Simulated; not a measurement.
All-electron atom: Hs V in [Rn] 5f14 6d3 7p1 (not the ground configuration). All-electron calculation, scalar-relativistic Kohn-Sham, PBE, spin-polarised, spherical densities, point nucleus; open shells are filled with parallel spins first (spin-orbit coupling, left out, can overturn this in heavy ions). Program: a radial shooting solver on a logarithmic mesh with Libxc functionals.

X-ray form factor f0, the Fourier transform of the density (f0(0) = 104):

sin(theta)/lambda (1/angstrom)  f0 (electrons)
0.05                                   103.050
0.1                                    100.426
0.15                                    96.648
0.2                                     92.244
0.25                                    87.590
0.3                                     82.918
0.4                                     74.057
0.5                                     66.310
0.6                                     59.805
0.8                                     49.845
1                                       42.683
1.25                                    36.155
1.5                                     31.157
2                                       23.318

The run behind this took 0.57 s (wall time) on one thread (processor not recorded).
